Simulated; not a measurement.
# Nudged elastic band run: F3GeH3O

The input (input.yaml):

```yaml
crystal:
  periodic: [false, false, false]
  atoms:
    - { symbol: Ge, position_ang: [0.095747, 0.050581, -0.015475] }
    - { symbol: F, position_ang: [0.246511, -0.004286, 1.719492] }
    - { symbol: H, position_ang: [1.54221, -0.042715, -0.491646] }
    - { symbol: F, position_ang: [-0.484502, 1.5459, -0.646051] }
    - { symbol: F, position_ang: [-0.642645, -1.369611, -0.704051] }
    - { symbol: O, position_ang: [-2.118272, 0.058587, 0.794927] }
    - { symbol: H, position_ang: [-2.447521, -0.794523, 0.472171] }
    - { symbol: H, position_ang: [-1.976329, -0.073633, 1.744933] }
basis:
  gaussian: { orbitals: def2-SVP }
hamiltonian:
  xc: r2scan
  dispersion: d4
neb:
  order_check: false
  images: 7
  f_tol: 0.05
  max_iterations: 60
  final_atoms:
    - { symbol: Ge, position_ang: [-0.31476421, -0.16742637, -0.26420818] }
    - { symbol: F, position_ang: [-0.20640365, 0.78151408, 2.17221987] }
    - { symbol: H, position_ang: [1.0697265, -0.56502008, 0.18688022] }
    - { symbol: F, position_ang: [-0.4802842, 1.49742795, -0.66666722] }
    - { symbol: F, position_ang: [-0.71845691, -0.96478751, -1.74763343] }
    - { symbol: O, position_ang: [-1.65231497, -0.648153, 0.80500107] }
    - { symbol: H, position_ang: [-2.45094918, -0.8942979, 0.3154585] }
    - { symbol: H, position_ang: [-1.03135438, 0.33104283, 2.07324917] }
  initial_path:
    images:
      - { positions_ang: [[0.095747, 0.050581, -0.015475], [0.246511, -0.004286, 1.719492], [1.54221, -0.042715, -0.491646], [-0.484502, 1.5459, -0.646051], [-0.642645, -1.369611, -0.704051], [-2.118272, 0.058587, 0.794927], [-2.447521, -0.794523, 0.472171], [-1.976329, -0.073633, 1.744933]] }
      - { positions_ang: [[0.0728595, 0.03804029, -0.00943923], [0.17989543, -0.00337425, 1.79925004], [1.52461602, -0.03174775, -0.49126158], [-0.55858625, 1.50226409, -0.62438746], [-0.67697025, -1.36981903, -0.66824179], [-2.08066105, 0.04380289, 0.75568363], [-2.46211258, -0.75342373, 0.36907427], [-1.78384183, -0.05544249, 1.74362211]] }
      - { positions_ang: [[0.04997201, 0.02549957, -0.00340347], [0.11327986, -0.00246251, 1.87900808], [1.50702204, -0.02078051, -0.49087716], [-0.6326705, 1.45862818, -0.60272391], [-0.71129549, -1.37002706, -0.63243257], [-2.04305011, 0.02901878, 0.71644027], [-2.47670416, -0.71232447, 0.26597754], [-1.59135466, -0.03725198, 1.74231122]] }
      - { positions_ang: [[0.02708451, 0.01295886, 0.0026323], [0.04666429, -0.00155076, 1.95876612], [1.48942807, -0.00981326, -0.49049274], [-0.70675475, 1.41499227, -0.58106037], [-0.74562074, -1.3702351, -0.59662336], [-2.00543916, 0.01423467, 0.6771969], [-2.49129574, -0.6712252, 0.16288082], [-1.39886748, -0.01906147, 1.74100033]] }
      - { positions_ang: [[0.00419702, 0.00041814, 0.00866807], [-0.01995128, -0.00063902, 2.03852416], [1.47183409, 0.00115399, -0.49010832], [-0.780839, 1.37135636, -0.55939682], [-0.77994599, -1.37044313, -0.56081414], [-1.96782822, -0.00054945, 0.63795353], [-2.50588731, -0.63012594, 0.05978409], [-1.20638031, -0.00087096, 1.73968944]] }
      - { positions_ang: [[-0.07554329, -0.04154299, -0.05955099], [-0.06656437, 0.19489926, 2.07194809], [1.37130719, -0.14038953, -0.32086118], [-0.7057003, 1.40287426, -0.58621442], [-0.76457372, -1.26902922, -0.85751896], [-1.8889499, -0.16245033, 0.67971542], [-2.49215278, -0.69616893, 0.12370269], [-1.16262383, 0.08210749, 1.82307937]] }
      - { positions_ang: [[-0.1552836, -0.08350412, -0.12777005], [-0.11317746, 0.39043753, 2.10537201], [1.27078029, -0.28193304, -0.15161405], [-0.6305616, 1.43439215, -0.61303202], [-0.74920145, -1.16761532, -1.15422378], [-1.81007159, -0.32435122, 0.7214773], [-2.47841825, -0.76221192, 0.18762129], [-1.11886735, 0.16508593, 1.9064693]] }
      - { positions_ang: [[-0.2350239, -0.12546525, -0.19598912], [-0.15979056, 0.5859758, 2.13879594], [1.17025339, -0.42347656, 0.01763309], [-0.5554229, 1.46591005, -0.63984962], [-0.73382918, -1.06620141, -1.45092861], [-1.73119328, -0.48625211, 0.76323918], [-2.46468371, -0.82825491, 0.2515399], [-1.07511086, 0.24806438, 1.98985924]] }
      - { positions_ang: [[-0.31476421, -0.16742637, -0.26420818], [-0.20640365, 0.78151408, 2.17221987], [1.0697265, -0.56502008, 0.18688022], [-0.4802842, 1.49742795, -0.66666722], [-0.71845691, -0.96478751, -1.74763343], [-1.65231497, -0.648153, 0.80500107], [-2.45094918, -0.8942979, 0.3154585], [-1.03135438, 0.33104283, 2.07324917]] }
```

Command:

```bash
$ dft run input.yaml --threads 4 --pin off --max-ram 5120MiB --backend cpu --events-out ev --progress --plain --runs-dir out
```

Output, in part (warnings, iteration lines, the closing report on the highest movable image, with atoms numbered from 0):

```
NEB end point (image 0): max|allowed force component| = 2.491e-2 eV/Å (the criterion of neb.relax_end_points is 1.000e-2)
NEB end point (image 8): max|allowed force component| = 1.957e-2 eV/Å (the criterion of neb.relax_end_points is 1.000e-2)
NEB iter   1: max|band force component| = 5.128e0 eV/Å  barrier→ = 3.0800 eV  barrier← = 2.8805 eV  Δτ_max = 0.2000 Å  (247 SCF iters)
NEB iter   2: max|band force component| = 2.181e0 eV/Å  barrier→ = 1.2481 eV  barrier← = 1.0486 eV  Δτ_max = 0.1864 Å  (236 SCF iters)
NEB iter   3: max|band force component| = 2.095e0 eV/Å  barrier→ = 0.8254 eV  barrier← = 0.6259 eV  Δτ_max = 0.1920 Å  (222 SCF iters)
NEB iter   4: max|band force component| = 5.904e-1 eV/Å  barrier→ = 0.7481 eV  barrier← = 0.5486 eV  Δτ_max = 0.1925 Å  (209 SCF iters)
NEB iter   5: max|band force component| = 1.332e0 eV/Å  barrier→ = 0.7566 eV  barrier← = 0.5571 eV  Δτ_max = 0.0906 Å  (209 SCF iters)
NEB iter   6: max|band force component| = 3.326e-1 eV/Å  barrier→ = 0.6589 eV  barrier← = 0.4594 eV  CI = image 4  Δτ_max = 0.0994 Å  (204 SCF iters)
NEB iter   7: max|band force component| = 2.937e-1 eV/Å  barrier→ = 0.6703 eV  barrier← = 0.4708 eV  CI = image 4  Δτ_max = 0.0987 Å  (205 SCF iters)
NEB iter   8: max|band force component| = 1.607e-1 eV/Å  barrier→ = 0.6535 eV  barrier← = 0.4540 eV  CI = image 4  Δτ_max = 0.1389 Å  (202 SCF iters)
NEB iter   9: max|band force component| = 2.905e-1 eV/Å  barrier→ = 0.6367 eV  barrier← = 0.4372 eV  CI = image 4  Δτ_max = 0.0591 Å  (198 SCF iters)
NEB iter  10: max|band force component| = 1.853e-1 eV/Å  barrier→ = 0.6349 eV  barrier← = 0.4354 eV  CI = image 4  Δτ_max = 0.0409 Å  (204 SCF iters)
NEB iter  11: max|band force component| = 9.981e-2 eV/Å  barrier→ = 0.6344 eV  barrier← = 0.4349 eV  CI = image 4  Δτ_max = 0.0177 Å  (205 SCF iters)
NEB iter  12: max|band force component| = 3.068e-2 eV/Å  barrier→ = 0.6341 eV  barrier← = 0.4346 eV  CI = image 4  Δτ_max = 0.0000 Å  (406 SCF iters)
Total energy: -66747.42612523 eV, -2452.9226670718 hartree
Atom 0 at    -0.231701     0.015443    -0.122174 Å, force     0.009140     0.007331    -0.010862 eV/Å
Atom 1 at    -0.185634     0.697249     1.777246 Å, force    -0.002351    -0.006782    -0.002418 eV/Å
Atom 2 at     1.118490    -0.632686     0.122298 Å, force     0.004753    -0.002707     0.001937 eV/Å
Atom 3 at    -0.326364     1.619533    -0.724381 Å, force     0.003245     0.002288    -0.002078 eV/Å
Atom 4 at    -0.809341    -0.891039    -1.501130 Å, force    -0.001261     0.000711     0.004789 eV/Å
Atom 5 at    -1.853121    -0.334923     0.818858 Å, force    -0.020700     0.010339     0.006316 eV/Å
Atom 6 at    -2.232795    -1.225463     0.813324 Å, force     0.003666    -0.015029     0.000530 eV/Å
Atom 7 at    -1.264334     0.122187     1.690258 Å, force     0.003507     0.003848     0.001786 eV/Å
Dipole moment:    -0.167465    -0.629904     0.429095 e Å
```

The run converged. A vibrational analysis at the climbing image gives one clearly imaginary mode, 578i cm⁻¹: a first-order saddle point. The orbitals stay closed-shell, which can raise the energy where a bond breaks towards radicals; this wasn't checked here.

Final band (atoms are numbered from 1 in the order of the input):

| image | path coordinate (Å) | energy (eV) | Ge1–F2 (Å) | O6–H8 (Å) | Ge1–O6 (Å) |
| --- | --- | --- | --- | --- | --- |
| 0 | 0.00 | 0.00 | 1.74 | 0.97 | 2.36 |
| 1 | 0.55 | 0.09 | 1.76 | 0.97 | 2.27 |
| 2 | 1.10 | 0.23 | 1.78 | 0.97 | 2.17 |
| 3 | 1.65 | 0.36 | 1.82 | 0.98 | 2.07 |
| 4 | 2.20 | 0.63 | 2.02 | 1.15 | 1.91 |
| 5 | 2.52 | 0.45 | 2.21 | 1.38 | 1.84 |
| 6 | 2.83 | 0.28 | 2.43 | 1.57 | 1.79 |
| 7 | 3.15 | 0.22 | 2.54 | 1.68 | 1.78 |
| 8 | 3.46 | 0.20 | 2.62 | 1.72 | 1.78 |

Run time: 3.1 min on 4 threads of Arm Neoverse V1 (shared host), peak memory 0.18 GiB.
